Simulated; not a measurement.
Reactions of C$_{3}$H$_{6}$FNSi, SMILES `N=CC1(F)C[SiH2]1`.

Isolated molecules relaxed with PBE0-D4/def2-TZVP; ΔE leaves out vibrations. CCSD(T)/CBS adds triple-zeta CCSD(T) − MP2 to the extrapolated MP2 energy (def2 sets, frozen cores). This one scheme is used for every species, atoms too. No spin–orbit coupling; open shells (•) take unrestricted orbitals. Spin–orbit coupling would lower the free atoms: a little for C, F, Si. Each species was taken in one conformer, which may not be the lowest.

(1) Order these by ΔE at CCSD(T)/CBS, lowest first. (Best estimate.)
A. `N=CC1(F)C[SiH2]1` → 3 C• + F• + 6 H• + N• + Si•
B. `N=CC1(F)C[SiH2]1` + `C=N` → `C=NC=N` + `FC1C[SiH2]1`
C. `N=CC1(F)C[SiH2]1` → `C[Si](C)(F)C#N`
D. `N=CC1(F)C[SiH2]1` → `NC1(F)C=C[SiH2]1`
E. `N=CC1(F)C[SiH2]1` + H₂ → `FC1C[SiH2]1` + `C=N`
F. `N=CC1(F)C[SiH2]1` → `C=C=C(F)N[SiH3]`
G. `N=CC1(F)C[SiH2]1` → `CC[Si]1(F)C=N1`
H. `N=CC1(F)C[SiH2]1` → `C#CN(C)[SiH2]F`

Largest T1 diagnostic: 0.014, for `C=NC=N`.

## Answers

(1) C (-469.4 kJ/mol), G (-269.7 kJ/mol), H (-223.6 kJ/mol), D (-69.8 kJ/mol), F (-34.1 kJ/mol), E (-13.2 kJ/mol), B (+14.7 kJ/mol), A (+4572.1 kJ/mol).

Wall times of runs on species here (2 to 12 atoms): PBE0-D4/def2-TZVP relaxation (10 runs), 0.15 to 66 s each; PBE0-D4/def2-TZVP vibrational analysis (7 runs), 0.15 s to 4 min each. They ran on 2 to 4 threads of various Arm Neoverse and Intel Xeon processors (where recorded). Some hosts were shared, and the program was a development build.
